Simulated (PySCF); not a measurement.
An unknown is described by computed data only.

Elements present: C, H, O and Si. Monoisotopic mass: 167.9914 u.

* Dipole: 1.38 D [PBE0/pcSseg-1]
* 1H NMR: chemical shifts (computed TMS as zero) by class: 5.12 (3 H), 4.01 (3 H), 3.37 (3 H), 2.26 (1 H), -0.05 (1 H), -0.16 (1 H) ppm [GIAO PBE0/pcSseg-1]
* NMR, other nuclei: isotropic shieldings of nuclei other than C and H, by class: 267 (1 O), 276 (1 O), 356 (1 Si), 396 (1 Si), 430 (1 Si), 470 (1 Si) ppm [GIAO PBE0/pcSseg-1]
* Rotational structure: rotational constants A, B, C: 1.170, 0.890, 0.613 GHz [GFN2-xTB]
* 13C NMR: chemical shifts (computed TMS as zero) by class: 2.8 (1 C) ppm [GIAO PBE0/pcSseg-1]

Electronic properties: PySCF, gas phase, density fitting. Levels stand in brackets. One conformer (not necessarily the lowest) at the GFN2-xTB geometry, without solvent, vibrations or thermal averaging. GFN2-xTB frequencies show an imaginary mode (27i cm⁻¹), so this geometry is no minimum at that level. Each NMR value is the plain mean over a class of atoms that symmetry, rotation or inversion makes alike.

Question: Which formula fits the mass and the elements?

Answer: CH12O2Si4 (calculated 167.9914). No other formula that holds each of these elements comes within 0.0003 u with a fitting electron parity and a possible valence count.

Question: Give a SMILES that accounts for the data.

Answer: Numbering: `[OH:1][Si@@:2]([SiH3:3])([CH2:4][SiH3:5])[O:6][SiH3:7]`. Its formula, CH12O2Si4, gives 0 degrees of unsaturation, so no ring and no π bond. The one carbon: sp3 carbon bound to silicon [C4] (2.8 ppm). Hydrogen classes from least to most shielded: 3 H on an oxygen-bound silicon, Si7 (5.12 ppm), 3 H on an SiH3 silicon, Si5 (4.01 ppm), 3 H on an SiH3 silicon, Si3 (3.37 ppm), 1 H on a silanol oxygen, O1 (2.26 ppm), 1 H on an sp3 carbon bound to silicon, C4 (-0.05 ppm), 1 H on an sp3 carbon bound to silicon, C4 (-0.16 ppm). The other shieldings belong to: 267 ppm, silanol oxygen [O1]; 276 ppm, siloxane oxygen [O6]; 356 ppm, oxygen-bound silicon [Si2]; 396 ppm, oxygen-bound silicon [Si7]; 430 ppm, SiH3 silicon [Si5]; 470 ppm, SiH3 silicon [Si3]. The optimised geometry has point group C1 and is an asymmetric top. Structure: `O[Si@]([SiH3])(O[SiH3])C[SiH3]`. Computed isomers that give other values at the same levels: `C[SiH2][Si@@](O)([SiH3])O[SiH3]` (13C chemical shifts (computed TMS as zero) by class: -10.8 (1 C) ppm); `CO[Si@](O)([SiH3])[SiH2][SiH3]` (13C chemical shifts (computed TMS as zero) by class: 52.8 (1 C) ppm); `[SiH3]C[SiH2]O[SiH2]O[SiH3]` (13C chemical shifts (computed TMS as zero) by class: -5.8 (1 C) ppm). The assignments are read from this structure; whether some other isomer fits the data as well wasn't checked. The mirror image fits equally.

The values belong to the conformer `[OH:1][Si@@:2]([SiH3:3])([CH2:4][SiH3:5])[O:6][SiH3:7]`: O1–Si2–C4–Si5 56°, O1–Si2–O6–Si7 -177°, H–O1–Si2–Si3 166°.

Timing: 4 timed runs behind this (PBE0/pcSseg-1 NMR shielding; inputs of 19 atoms) took 29 to 46 s of wall time each, on one thread of Arm Neoverse V2 or Intel Xeon 6975P-C. The hosts were shared with other jobs.
